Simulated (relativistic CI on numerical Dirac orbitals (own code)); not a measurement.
Calculated at this level of theory: Dirac-Coulomb-Breit CI, separate exchange-only KLI orbitals for each configuration, model QED, unscaled Slater integrals (own radial code, finite nucleus).

CI space (outside the closed core [Ne]): 3s²3p⁶3d¹⁰, 3s²3p⁶3d⁹4s, 3s²3p⁶3d⁹4p, 3s²3p⁶3d⁹4d, 3s²3p⁵3d¹⁰4s, 3s²3p⁶3d⁹4f, 3s²3p⁵3d¹⁰4p, 3s²3p⁶3d⁸4s², 3s²3p⁵3d¹⁰4d, 3s²3p⁶3d⁸4s4p, 3s3p⁶3d¹⁰4s, 3s²3p⁶3d⁹5s, 3s²3p⁵3d¹⁰4f, 3s²3p⁶3d⁸4p², 3s²3p⁶3d⁸4s4d, 3s²3p⁶3d⁹5p, 3s²3p⁵3d⁹4s², 3s3p⁶3d¹⁰4p, 3s²3p⁶3d⁸4p4d, 3s²3p⁶3d⁹5d, 3s²3p⁶3d⁹5f, 3s²3p⁵3d⁹4s4p, 3s²3p⁶3d⁹5g, 3s²3p⁶3d⁸4d², 3s3p⁶3d¹⁰4d, 3s²3p⁵3d⁹4p², 3s²3p⁵3d⁹4s4d, 3s²3p⁴3d¹⁰4s², 3s3p⁶3d⁹4s², 3s²3p⁵3d¹⁰5s, 3s3p⁶3d¹⁰4f, 3s²3p⁶3d⁹6s, 3s²3p⁵3d⁹4p4d, 3s²3p⁶3d⁹6p, 3s²3p⁵3d¹⁰5p, 3s²3p⁶3d⁹6d. Levels of other configurations are missing.

At this charge energies of transitions that change n are usually good to better than 1 %, and those within a shell (Δn = 0) to a few per cent.

Outline of the computed level scheme of Th LXIII. Lowest level of each configuration: 3s²3p⁶3d¹⁰ ¹S0 at 0.00 eV; 3s²3p⁶3d⁹4s ³D3 at 2559.45 eV; 3s²3p⁶3d⁹4p ³P°2 at 2698.14 eV; 3s²3p⁶3d⁹4d ³P1 at 3183.57 eV; 3s²3p⁵3d¹⁰4s ³P°2 at 3236.37 eV; 3s²3p⁵3d¹⁰4p ³P1 at 3376.60 eV; 3s²3p⁶3d⁹4f ³P°0 at 3448.12 eV.

Some strong electric-dipole decays among the lowest 45 levels: 3s²3p⁵3d¹⁰4s ¹P°1 → 3s²3p⁶3d¹⁰ ¹S0 (6.3e+13 s⁻¹); 3s²3p⁶3d⁹4p ¹P°1 → 3s²3p⁶3d¹⁰ ¹S0 (3.5e+13 s⁻¹); 3s²3p⁶3d⁹4p ³D°1 → 3s²3p⁶3d¹⁰ ¹S0 (2.3e+13 s⁻¹); 3s²3p⁵3d¹⁰4p ³P1 → 3s²3p⁶3d⁹4p ³P°2 (4.3e+12 s⁻¹); 3s²3p⁵3d¹⁰4s ¹P°1 → 3s²3p⁶3d⁹4s ¹D2 (4.2e+12 s⁻¹); 3s²3p⁵3d¹⁰4s ³P°2 → 3s²3p⁶3d⁹4s ³D3 (3.8e+12 s⁻¹); 3s²3p⁶3d⁹4d ³G3 → 3s²3p⁶3d⁹4p ³F°2 (3.4e+12 s⁻¹); 3s²3p⁶3d⁹4d ³G4 → 3s²3p⁶3d⁹4p ³F°3 (3.4e+12 s⁻¹).

LS names give the leading component of a level, which can be under half, so a name can repeat, a term be missing and a line seem to break the LS rules.

Timing: the calculation behind this needed 3.9 s of wall time on one thread (processor not recorded).
